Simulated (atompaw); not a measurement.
**How hard is this francium PAW (atompaw) potential?**

Fr (Z = 87), PAW, made with atompaw 4.2.0.5 (PBE, scalar-relativistic). Core [Xe] 4f14 5d10, reference 6s2 6p6 6d0 7s0 7p0 (charge +1). Waves: 6s (bound): rc 2.80 bohr; 7s (bound, empty): rc 3.00 bohr; 6p (bound): rc 3.00 bohr; 7p (bound, empty): rc 3.00 bohr; 6d (bound, empty): rc 3.00 bohr; 6d channel at 1.1 Ry: rc 3.00 bohr. Local part: troulliermartins scheme with l = 3 at 0 Ry, radius 2.55 bohr. Core correction: smooth core density matched at 2.20 bohr. Augmentation charge: sinc compensation charge, radius 2.80 bohr; PAW radius 3.00 bohr; waves and projectors: custom polynom gramschmidtortho.

The pseudo-atom Hamiltonian at the reference potential is diagonalised in spherical Bessel functions j_l(qr) that vanish at 20 bohr, with q² up to the cutoff. All-electron valence levels (Ry): 6s -2.4798, 7s -0.4368, 6p -1.2799, 7p -0.2453, 6d -0.2985.

Q: How do the lowest levels (Ry) of each channel move with the cutoff, and are there ghosts?

A:

```csv
cutoff (Ry),s #1,s #2,p #1,p #2,d #1,d #2,f #1,Σ f·Δε (mRy)
8,-2.4796,-0.4367,-1.2796,-0.2452,-0.2985,-0.0869,-0.0540,2.5
10,-2.4797,-0.4368,-1.2797,-0.2452,-0.2985,-0.0869,-0.0542,2.0
12,-2.4798,-0.4368,-1.2798,-0.2452,-0.2985,-0.0869,-0.0545,1.0
15,-2.4798,-0.4368,-1.2799,-0.2452,-0.2985,-0.0869,-0.0549,0.1
18,-2.4798,-0.4368,-1.2799,-0.2452,-0.2985,-0.0869,-0.0554,0.1
21,-2.4798,-0.4368,-1.2799,-0.2452,-0.2985,-0.0869,-0.0558,0.1
400,-2.4798,-0.4368,-1.2799,-0.2452,-0.2985,-0.0869,-0.0571,0.0
```

Result: no extra level below or beside the all-electron valence levels (s, p, d, f tested); 10 mRy is reached at 8 Ry and 1 mRy at 15 Ry.

Run time: the atompaw run behind this took 17 s (wall time) on one thread (processor not recorded).
